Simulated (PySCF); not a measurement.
Cartesian coordinates in Å; atom numbers follow the order of the lines, from 1:
```xyz
17

C     2.185   -0.732    0.603
C     1.159   -0.911   -0.207
C     0.353    0.210   -0.783
O     0.805    1.520   -0.441
C    -0.389    1.816    0.280
C    -1.016    0.471   -0.089
C    -1.325   -0.449    1.060
O    -1.037   -0.260    2.209
O    -1.972   -1.545    0.643
H     2.743   -1.558    1.009
H     2.502    0.261    0.873
H     0.820   -1.895   -0.501
H     0.269    0.092   -1.872
H    -0.203    1.927    1.353
H    -0.893    2.703   -0.112
H    -1.861    0.501   -0.775
H    -2.147   -2.140    1.390
```

Geometry: GFN2-xTB; GIAO shifts from PySCF 2.14, gas phase, non-relativistic, averaged over equivalent atoms.

At OPBE/pcSseg-1 (193 basis functions, 75 s wall time on 1 thread of an Intel Xeon, shared host):
| atoms | δ (ppm) |
| --- | --- |
| C7 | 163.9 |
| C2 | 135.4 |
| C1 | 117.2 |
| C3 | 82.8 |
| C5 | 69.3 |
| C6 | 42.6 |
| O8 | 423.4 |
| O9 | 212.2 |
| O4 | 29.0 |
| H12 | 6.10 |
| H11 | 6.09 |
| H17 | 5.99 |
| H10 | 5.77 |
| H13 | 5.69 |
| H14 | 5.17 |
| H15 | 4.79 |
| H16 | 3.97 |

Shifts are taken against calculated references (same method and geometry level): 13C (187.50 ppm) and 1H (31.67 ppm) against TMS; H2O for 17O (333.63 ppm).

Question: Estimate the result of repeating the calculation with PBE0/pcSseg-1.

Answer: 
```tsv
atoms	δ at PBE0/pcSseg-1	change
C7	175.1	+11.2
C2	141.9	+6.5
C1	124.9	+7.7
C3	83.3	+0.5
C5	70.0	+0.7
C6	43.9	+1.3
O8	446.8	+23.4
O9	210.6	-1.6
O4	19.8	-9.2
H12	6.00	-0.10
H11	6.16	+0.07
H17	6.11	+0.12
H10	5.81	+0.04
H13	5.55	-0.14
H14	5.17	+0.00
H15	4.78	-0.01
H16	3.84	-0.13
```

Shifts are taken against calculated references (same method and geometry level): 13C (σref 186.93) and 1H (σref 31.72) vs TMS; 17O (σref 336.08) vs H2O.

The largest change is at O8 (carbonyl oxygen). Cost: 193 basis functions, 93 s wall time on 1 thread of an Intel Xeon, shared host. The order of the carbon signals is the same at both levels.

Hydrogen bonding in solution deshields acid and N–H amide carbonyl carbons by as much as 10 ppm beyond these values. Unscaled 17O shifts of doubly bonded oxygen tend to come out too high, by tens of ppm or more. Experimental scales use liquid or dissolved standards, which lie at an offset from isolated H2O (liquid H2O: subtract about 36 ppm).
